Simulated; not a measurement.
Fr2+, configuration [Hg] 6p5.

All-electron calculation, scalar-relativistic Kohn-Sham, SCAN, spin-polarised, spherical densities, finite nucleus; open shells are filled with parallel spins first (spin-orbit coupling, left out, can overturn this in heavy ions); meta-GGA in the generalised Kohn-Sham scheme; Fermi nuclear charge, rms radius 5.6951 fm. Program: a radial shooting solver on a logarithmic mesh with Libxc functionals.

Energy parts (eV):
part                       energy
total                  -659908.12
kinetic                 759148.19
electron-nucleus      -1655675.62
Hartree                 248291.32
exchange-correlation    -11672.01

Orbitals (lengths in bohr, moments of r in powers of bohr; <r^-3> diverges for s and p1/2; r(90%) holds 90 % of the orbital's charge):
orbital,occ.,eigenvalue (eV),r(90%),<r^-3>
1s up,1,-101440.2,0.0273,-
1s down,1,-101440.1,0.0273,-
2s up,1,-18604.67,0.0969,-
2s down,1,-18604.65,0.0969,-
2p up,3,-15730.88,0.0934,37610
2p down,3,-15730.85,0.0934,37610
3s up,1,-4616.419,0.235,-
3s down,1,-4616.398,0.235,-
3p up,3,-3802.555,0.244,8934
3p down,3,-3802.531,0.244,8934
3d up,5,-3032.030,0.230,1038
3d down,5,-3032.002,0.230,1038
4s up,1,-1136.835,0.500,-
4s down,1,-1136.807,0.500,-
4p up,3,-869.3234,0.542,2272
4p down,3,-869.2984,0.542,2272
4d up,5,-577.8933,0.580,237.9
4d down,5,-577.8577,0.580,237.9
4f up,7,-262.7767,0.622,51.05
4f down,7,-262.7260,0.622,51.06
5s up,1,-241.3315,1.06,-
5s down,1,-241.3118,1.06,-
5p up,3,-162.5025,1.21,481.2
5p down,3,-162.5149,1.21,480.8
5d up,5,-74.7523,1.52,38.40
5d down,5,-74.6569,1.52,38.53
6s up,1,-44.9895,2.50,-
6s down,1,-43.9196,2.50,-
6p up,3,-27.6904,3.07,67.87
6p down,2,-26.6570,3.10,67.12

The highest occupied level is 6p down at -26.657 eV. Summed over all electrons, <r^2> = 56.91 bohr^2, which gives a Langevin (diamagnetic) susceptibility term of -45.1 x 10^-6 cm^3/mol. The electron density at the nucleus is 4.457e+06 e/bohr^3 (large components only). The density falls to 0.001 e/bohr^3 at r = 3.95 bohr. Spin moment in Bohr magnetons: 1. For comparison, the ionisation energy in NIST's Atomic Spectra Database is 34 eV (semi-empirical). In exact Kohn-Sham theory the highest level is minus the ionisation energy, but local and semilocal functionals leave it too shallow, through self-interaction and a potential that decays too fast; potentials with the right tail come closer. The spin density at the nucleus is -6.21 e/bohr^3 (1s -0.42, 2s 0.17, 3s 0.89, 4s 1.41, 5s 4.49, 6s -12.75).

Cost: the run behind this took 0.41 s of wall time on one thread (processor not recorded).
